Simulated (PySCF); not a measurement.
**Ionisation energy of At(70+) by level of theory**

At(70+) [Ne] 3s2 3p3 (4S) → At(71+) [Ne] 3s2 3p2 (3P), as a difference of total energies. Calculation: PySCF 2.14, in an even-tempered Gaussian basis (17 s from 23 bohr⁻², ratio 2.5; 12 p from 30 bohr⁻², ratio 2.5; 4 d from 110 bohr⁻², ratio 2.7; 4 f from 170 bohr⁻², ratio 2.7); the spin-free X2C one-electron Hamiltonian (Gaussian nucleus). Correlated levels: outer shells: 1s2 frozen; virtual orbitals above 40 to 60 times the deepest correlated orbital energy dropped. The calculations carry no spin-orbit coupling.

```
                method  ionisation energy (eV)
                   UHF                  8714.9
                   LDA                  8713.7
                   PBE                  8715.3
                  PBE0                  8715.6
                r2SCAN                  8717.2
                  PW91                  8716.2
                  BP86                  8715.9
    MP2 (outer shells)                  8715.7
SCS-MP2 (outer shells)                  8715.4
```

Spin-orbit coupling is strong in these open shells (close to jj coupling). The scalar numbers leave it out and a first-order estimate fails, so it can dominate the gap to the real levels.

The ground level that NIST lists for one species does not belong to the high-spin term computed here, so part of any gap is the choice of state.

Breit and QED terms and the two-electron picture change are absent.

For comparison: 8480 ± 60 eV (theoretical estimate listed by NIST; NIST Atomic Spectra Database, ionization energies).
